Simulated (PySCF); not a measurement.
The aim was a calculation of ClSe, doublet, geometry from GFN2-xTB (the spin is typed, not shown lowest) with HF/cc-pVDZ in PySCF.

Here is a job for PySCF.
```python
from pyscf import gto, scf

mol = gto.Mole()
mol.atom = '''
    Se   -0.00000000   -0.00000000   -0.70350273
    Cl    0.00000000    0.00000000    1.40700545
'''
mol.basis = 'cc-pvdz'
mol.verbose = 4
mol.build()

mf = scf.UHF(mol)
mf.kernel()
```

What the program printed (banner, timings and long lists left out):

```
Traceback (most recent call last):
  File "input.py", line 10, in <module>
  File "site-packages/pyscf/gto/mole.py", line 2604, in build
  File "site-packages/pyscf/gto/mole.py", line 2392, in nelec
RuntimeError: Electron number 51 and spin 0 are not consistent
Note mol.spin = 2S = Nalpha - Nbeta, not 2S+1
```

**Question.** What went wrong, and how is it mended?

**Answer.** spin was left out for an open shell. The program stops before any SCF cycle: `RuntimeError: Electron number 51 and spin 0 are not consistent`. Mend: spin=1.
```diff
 mol.basis = 'cc-pvdz'
+mol.spin = 1
 mol.build()
```
The mended run converges to -2859.30156 Eh.
